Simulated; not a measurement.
The numbers below are computed, except where a source is named.
All-electron atom: C5+ in 1s1.

Code: a radial shooting solver on a logarithmic mesh with Libxc functionals. Model: Dirac Kohn-Sham, HCTH/407, spin-unpolarised, spherical densities, finite nucleus; Fermi nuclear charge, rms radius 2.4702 fm.

Energy parts (hartree):
| part | energy |
|---|---|
| total | -17.69573 |
| kinetic | 17.66978 |
| electron-nucleus | -35.67569 |
| Hartree | 1.85312 |
| exchange-correlation | -1.54295 |

Orbitals (lengths in bohr, moments of r in powers of bohr; r(90%) holds 90 % of the orbital's charge):
orbital  occ.  eigenvalue (hartree)  r(90%)  small-component weight
1s1/2       1             -16.23319   0.451                4.70e-04

The highest occupied level is 1s1/2 at -441.73 eV. For comparison, the ionisation energy in NIST's Atomic Spectra Database is 489.99 eV (theoretical). In exact Kohn-Sham theory the highest level is minus the ionisation energy, but local and semilocal functionals leave it too shallow, through self-interaction and a potential that decays too fast; potentials with the right tail come closer. The electron density at the nucleus is 68.56 e/bohr^3.

Beside tabulated values, note that spin-unpolarised runs miss the spin-polarisation part of the exchange energy of open shells.

Cost: the run behind this took 0.04 s of wall time on one thread (processor not recorded).
